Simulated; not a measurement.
Cl₂OV (SMILES [O]=[V+]([Cl])[Cl]), charge +1, singlet, geometry from GFN2-xTB (such geometries of metal compounds can be far from the true shape) (the multiplicity is a formal guess).

Here is a job for the program.
Input:
```yaml
crystal:
  periodic: [false, false, false]
  atoms:
    - {symbol: V, position_ang: [0.46927137, 0.29766380, 0.05269173]}
    - {symbol: O, position_ang: [1.50730362, -0.71212755, -0.39439027]}
    - {symbol: Cl, position_ang: [-0.51794109, -0.54432654, 1.56818273]}
    - {symbol: Cl, position_ang: [-0.82627483, 0.47672376, -1.45387613]}
basis:
  gaussian:
    orbitals: 6-31G
hamiltonian:
  xc: hf
total_charge: 1
magnetization: {spin_polarized: false}
correlation: {active_space: {window: {electrons: 4, orbitals: 6}}}
```

Task: What total energy does CASSCF(4,6)/6-31G run with an electronic-structure code give?

Result: -1936.305226 Ha

Task: Give the number of basis functions at the level CASSCF(4,6)/6-31G, with Cartesian d functions (six per shell), as this run uses.

Result: 64
